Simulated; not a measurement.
A structure relaxed at PBE0-D4/def2-SVP, charge 0, singlet:

```xyz
17

Cu   -0.298   -0.608    2.050
S     1.202   -0.791    0.438
C     1.292    0.957   -0.160
C     0.569    0.995   -1.504
C    -0.517   -0.074   -1.478
C     0.155   -1.337   -0.970
H     2.349    1.246   -0.231
H     0.805    1.588    0.597
H     0.162    2.000   -1.696
H     1.282    0.773   -2.315
H    -1.323    0.215   -0.783
H    -0.968   -0.232   -2.470
H    -0.543   -2.100   -0.600
H     0.810   -1.789   -1.731
N    -1.647   -0.521    3.274
H    -2.017    0.428    3.366
H    -1.312   -0.750    4.213
```

(1) Give its formula, name or SMILES.

(2) Summarise the bond lengths by kind (pairs closer than 1.2 times the sum of covalent radii, bridged metal pairs left out).

Results:

(1) Cu(THT)(NH2) (C4H10CuNS).

(2) 3 × C–C 1.52 to 1.53 Å; 2 × C–S 1.84 to 1.85 Å; 1 × Cu–S 2.21 Å; 1 × Cu–N 1.82 Å; 8 × C–H 1.10 Å; 2 × H–N 1.02 Å. The metal has 2 neighbours: S 2.21 Å, N 1.82 Å.

The relaxation made no stability test and no search for a lower SCF solution.

Timing: the PBE0-D4/def2-SVP relaxation behind this (17 atoms in its input) took 2 min of wall time on 4 threads of Arm Neoverse V1. Launch command: `dft run in.yaml --threads 4 --pin off --events-out ev --progress --plain --max-ram 4787MiB`. The host was shared, so the time is rough. The program was a development build.
